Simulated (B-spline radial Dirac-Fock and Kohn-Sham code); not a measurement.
**Auger decay of the K hole in Th²⁺**

System: the Th²⁺ ion, configuration [Rn] 5f1 6d1, inside a Watson sphere of charge -2 and radius 3 Å (a model of the Madelung potential; inside it an electron's potential energy is raised by 9.6 eV).

Method: a relativistic independent-particle model: LDA orbitals of the hole state, radiative multipoles to third order, Auger rates from the Coulomb interaction with a continuum orbital, Dirac-Fock energies. Computed with an atomic code on a B-spline grid. Kinetic energies are configuration averages from the vacuum level; the two-hole energies are estimated from single-hole states. The rates lack the Breit term, which in heavy atoms raises K-L1L1 and K-L1L2.

```csv
transition,kinetic energy (eV),width (meV),share (%)
K-L1L1,68378.1,191,9.6
K-L1L2,69168.1,299,15.1
K-L1L3,72595.1,175,8.8
K-L2L3,73317.7,387,19.5
K-L3L3,76738.7,128,6.4
K-L1M1,83851.4,78.0,3.9
K-L1M2,84187.7,69.5,3.5
K-L2M3,85766.0,79.6,4.0
K-L3M2,88363.6,69.1,3.5
K-L3M3,89168.0,53.1,2.7
```

The listed channels hold 77 % of the non-radiative rate. Summed by principal shells, of 1.98 eV in all: KLL 60.5 %, KLM 26.2 %, KLN 6.7 %, KMM 2.7 %, KLO 1.6 %, KMN 1.4 %.
